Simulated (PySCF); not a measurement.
Isomers of C6H8N2.

All values: PBE0/pcSseg-1 (PySCF) at GFN2-xTB geometries, gas phase, one conformer each.

Problem. Rank by the lowest IAO charge on any atom, lowest value first.
A. `[cH:1]1[cH:2][n:3][n:4]([CH:5]2[CH2:6][CH2:7]2)[cH:8]1` with N3–N4–C5–C6 -35°
B. `[CH3:1][NH:2][c:3]1[cH:4][cH:5][cH:6][n:7][cH:8]1` with C1–N2–C3–C4 16°
C. `[CH2:1]=[N:2][C:3]([C:4]#[N:5])=[C:6]([CH3:7])[CH3:8]` with C1–N2–C3–C4 3°
D. `Nc1ccccc1N` (o-phenylenediamine)
E. `[H]/[N:5]=[C:4](\[CH2:3][C:2]#[N:1])[CH:6]1[CH2:7][CH2:8]1` with C2–C3–C4–N5 -123°, C3–C4–C6–C7 145°
F. `[CH3:1]/[N:2]=[CH:3]\[c:4]1[cH:5][cH:6][nH:7][cH:8]1` with N2–C3–C4–C5 -179°

Solution. D (-0.528 e), E (-0.460 e), C (-0.433 e), B (-0.335 e), F (-0.314 e), A (-0.297 e).

Problem. Rank by LUMO energy, lowest first.
A. `[cH:1]1[cH:2][n:3][n:4]([CH:5]2[CH2:6][CH2:7]2)[cH:8]1` with N3–N4–C5–C6 -35°
B. `[H]/[N:7]=[CH:6]\[C@H:5]1[CH:4]=[C:3]([N:2]=[CH2:1])[CH2:8]1` with C1–N2–C3–C4 180°, C4–C5–C6–N7 129°
C. `NC1=CC=CC=C1N` (o-phenylenediamine)
D. `[CH3:1][NH:2][c:3]1[cH:4][cH:5][cH:6][cH:7][n:8]1` with C1–N2–C3–C4 14°
E. `[CH3:1][NH:2][c:3]1[cH:4][cH:5][n:6][cH:7][cH:8]1` with C1–N2–C3–C4 -168°
F. `[H]/[N:5]=[C:4](\[CH2:3][C:2]#[N:1])[CH:6]1[CH2:7][CH2:8]1` with C2–C3–C4–N5 -123°, C3–C4–C6–C7 145°

Solution. B (-1.59 eV), F (-0.56 eV), D (-0.39 eV), E (-0.14 eV), C (0.33 eV), A (0.55 eV).

Problem. Rank by the lowest Hirshfeld charge on any atom, lowest value first.
A. `[CH3:1]/[N:2]=[CH:3]\[c:4]1[cH:5][cH:6][nH:7][cH:8]1` with N2–C3–C4–C5 -179°
B. `[cH:1]1[n:2][nH:3][cH:4][c:5]1[CH:6]1[CH2:7][CH2:8]1` with C4–C5–C6–C7 -35°
C. `[cH:1]1[cH:2][n:3][n:4]([CH:5]2[CH2:6][CH2:7]2)[cH:8]1` with N3–N4–C5–C6 -35°
D. `[H]/[N:5]=[C:4](\[CH2:3][C:2]#[N:1])[CH:6]1[CH2:7][CH2:8]1` with C2–C3–C4–N5 -123°, C3–C4–C6–C7 145°
E. `[CH3:1][NH:2][c:3]1[cH:4][cH:5][cH:6][cH:7][n:8]1` with C1–N2–C3–C4 14°
F. `Nc1ccccc1N` (o-phenylenediamine)

Solution. D (-0.223 e), F (-0.208 e), E (-0.190 e), A (-0.174 e), B (-0.161 e), C (-0.133 e).

All values together:

```tsv
SMILES	μ (D)	HOMO (eV)	LUMO (eV)	lowest IAO charge (e)	highest IAO charge (e)	lowest Hirshfeld charge (e)	highest Hirshfeld charge (e)
[H]/N=C\[C@H]1C=C(N=C)C1	2.84	-7.05	-1.59	-0.431 (N)	+0.239 (H)	-0.239 (N)	+0.105 (H)
Nc1ccccc1N	1.60	-5.50	0.33	-0.528 (N)	+0.262 (H)	-0.208 (N)	+0.126 (H)
CNc1ccncc1	4.49	-6.31	-0.14	-0.324 (N)	+0.266 (H)	-0.192 (N)	+0.131 (H)
CNc1cccnc1	3.67	-5.97	-0.42	-0.335 (N)	+0.263 (H)	-0.165 (N)	+0.129 (H)
c1cnn(C2CC2)c1	2.12	-6.80	0.55	-0.297 (C)	+0.171 (H)	-0.133 (N)	+0.061 (H)
c1cn(C2CC2)cn1	4.25	-6.56	0.53	-0.331 (N)	+0.164 (H)	-0.217 (N)	+0.059 (H)
[H]/N=C(\CC#N)C1CC1	3.11	-7.84	-0.56	-0.460 (N)	+0.248 (H)	-0.223 (N)	+0.112 (H)
CNc1ccccn1	2.04	-5.96	-0.39	-0.336 (N)	+0.277 (H)	-0.190 (N)	+0.126 (H)
c1n[nH]cc1C1CC1	2.29	-6.52	0.53	-0.289 (C)	+0.301 (H)	-0.161 (N)	+0.160 (H)
C/N=C\c1cc[nH]c1	4.65	-6.48	-0.37	-0.314 (C)	+0.292 (H)	-0.174 (N)	+0.160 (H)
NNc1ccccc1	0.75	-5.92	-0.10	-0.471 (N)	+0.271 (H)	-0.183 (N)	+0.124 (H)
C=NC(C#N)=C(C)C	3.10	-7.31	-1.65	-0.433 (C)	+0.175 (H)	-0.218 (N)	+0.071 (C)
```

Conformers: `[H]/[N:7]=[CH:6]\[C@H:5]1[CH:4]=[C:3]([N:2]=[CH2:1])[CH2:8]1` with C1–N2–C3–C4 180°, C4–C5–C6–N7 129°; `[CH3:1][NH:2][c:3]1[cH:4][cH:5][n:6][cH:7][cH:8]1` with C1–N2–C3–C4 -168°; `[CH3:1][NH:2][c:3]1[cH:4][cH:5][cH:6][n:7][cH:8]1` with C1–N2–C3–C4 16°; `[cH:1]1[cH:2][n:3][n:4]([CH:5]2[CH2:6][CH2:7]2)[cH:8]1` with N3–N4–C5–C6 -35°; `[cH:1]1[cH:2][n:3]([CH:4]2[CH2:5][CH2:6]2)[cH:7][n:8]1` with C2–N3–C4–C5 -55°; `[H]/[N:5]=[C:4](\[CH2:3][C:2]#[N:1])[CH:6]1[CH2:7][CH2:8]1` with C2–C3–C4–N5 -123°, C3–C4–C6–C7 145°; `[CH3:1][NH:2][c:3]1[cH:4][cH:5][cH:6][cH:7][n:8]1` with C1–N2–C3–C4 14°; `[cH:1]1[n:2][nH:3][cH:4][c:5]1[CH:6]1[CH2:7][CH2:8]1` with C4–C5–C6–C7 -35°; `[CH3:1]/[N:2]=[CH:3]\[c:4]1[cH:5][cH:6][nH:7][cH:8]1` with N2–C3–C4–C5 -179°; `[NH2:1][NH:2][c:3]1[cH:4][cH:5][cH:6][cH:7][cH:8]1` with H–N1–N2–C3 77° and -43°, N1–N2–C3–C4 -21°; `[CH2:1]=[N:2][C:3]([C:4]#[N:5])=[C:6]([CH3:7])[CH3:8]` with C1–N2–C3–C4 3°.

Time and hardware: 12 timed runs behind this (PBE0/pcSseg-1 NMR shielding; inputs of 16 atoms) needed 19 s to 2 min of wall time each (median 28 s), on one thread of various AMD EPYC, Arm Neoverse and Intel Xeon processors (where recorded). Some hosts were shared with other jobs.
